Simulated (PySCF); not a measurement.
Cost against size for one kind of job: PBE0-D3(BJ)/def2-SVP geometry optimisation, gas phase (PySCF); work: geometry optimisation from a GFN2-xTB start. Hardware: x86-64 server, one thread, no GPU (shared host). The host was shared with other jobs, so the times are rough.

```
            species (SMILES)  atoms  electrons  basis functions  SCF cycles  gradient evaluations  wall time
                   [BH3-]C=C      9         24               72          28                     5          ?
         [O+]#[C-]->[Cu][OH]      5         52               78          60                     8       38 s
[NH3]->[Ag+](<-[NH3])<-[NH3]     13         76              118          30                     5       20 s
            C#C/C=C\C(F)(F)F     11         60              127          56                     8       34 s
     C[C@@H]1C[C@@H]1[SiH2]P     17         64              147          72                    12       72 s
       C[C@@H]1CC[Si@H](C)C1     21         64              172          24                     4       46 s
```

Estimate the withheld figures.

`[BH3-]C=C`: 4.6 s.

With all rows, how does the wall time grow with the number of basis functions N?

A straight line through log(time) against log(N) has slope 1.9 between N = 72 and 172, and the rows scatter about it by a factor of about 2.2 (standard error of the fit). This is a fit to these rows, whose iteration counts differ, not the method's formal scaling.

Which species took longest, and how many times the shortest run?

`C[C@@H]1C[C@@H]1[SiH2]P`, at 72 s: about 16 times the shortest (4.6 s).

Timing: 6 timed runs behind this (PBE0-D3(BJ)/def2-SVP geometry optimisation; inputs of 5 to 21 atoms) took 4.6 to 72 s of wall time each (median 36 s), on one thread (processor not recorded).
